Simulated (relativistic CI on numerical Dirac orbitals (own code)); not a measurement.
**What each ingredient does to the levels of Db⁴⁴⁺**

Base calculation: Dirac-Coulomb-Breit CI, KLI orbitals optimised for each configuration, model QED (radiative potential, 1s self-energy scaled to tabulated hydrogen-like ionisation energies), unscaled Slater integrals.

CI space (outside the closed core [Kr]): 4d10 4f14 5s, 4d10 4f14 5p, 4d10 4f14 5d, 4d10 4f13 5s2, 4d10 4f14 5f, 4d10 4f14 5g, 4d10 4f13 5s 5p, 4d10 4f14 6s, 4d10 4f13 5s 5d, 4d9 4f14 5s2, 4d10 4f14 6p, 4d10 4f13 5s 5f, 4d10 4f14 6d, 4d9 4f14 5s 5p, 4d10 4f13 5s 6s, 4d10 4f14 6f, 4d10 4f13 5s 5g. Double excitations out of closed p, d and f shells are left out; levels of such configurations are missing from the list, as are those of other unlisted configurations, and high levels can miss mixing partners.

The lowest level and the first level of each name with at least 55 % of one term (blank where a level has no safe partner in the second run):

| Level | Base (eV) | Shift (eV) |
| --- | --- | --- |
| 4d10 4f14 5s 2S_1/2 | 0.000 | 0.000 |
| 4d10 4f14 5p 2P°_1/2 | 97.156 | +0.288 |
| 4d10 4f14 5p 2P°_3/2 | 277.354 | +0.288 |
| 4d10 4f13 5s2 2F°_7/2 | 317.084 | +1.321 |
| 4d10 4f13 5s2 2F°_5/2 | 342.922 | +1.321 |
| 4d10 4f14 5d 2D_3/2 | 425.470 | +0.558 |
| 4d10 4f13 5s 5p 4G_5/2 | 429.263 | +1.583 |
| 4d10 4f14 5d 2D_5/2 | 457.873 | +0.546 |
| 4d10 4f13 5s 5p 4G_11/2 | 584.584 | +1.583 |
| 4d10 4f13 5s 5p 2D_3/2 | 586.515 | +1.583 |
| 4d10 4f13 5s 5p 4F_9/2 | 588.253 | +1.583 |
| 4d10 4f13 5s 5p 4D_1/2 | 608.912 | +1.583 |
| 4d10 4f13 5s 5p 4D_3/2 | 611.072 | +1.583 |
| 4d10 4f13 5s 5p 2F_5/2 | 628.273 | +1.583 |

At this charge energies of transitions that change n are usually good to better than 1 %, and those within a shell (Δn = 0) to a few per cent.

Task: One thing was changed in a second run, which moved the levels as shown. Which?
A. P86 correlation estimate
B. QED terms removed
C. configuration mixing switched off
D. non-relativistic limit
E. Breit term removed

Result: A. P86 correlation estimate. A correlation estimate moves all levels of a configuration together before mixing; mixed levels move by a weighted share.

LS names give the leading component of a level, which can be under half, so a name can repeat, a term be missing and a line seem to break the LS rules.

Cost: two timed runs behind this needed 1.3 s of wall time each, on one thread of AMD EPYC 7R43 (Zen 3). The hosts were shared with other jobs.
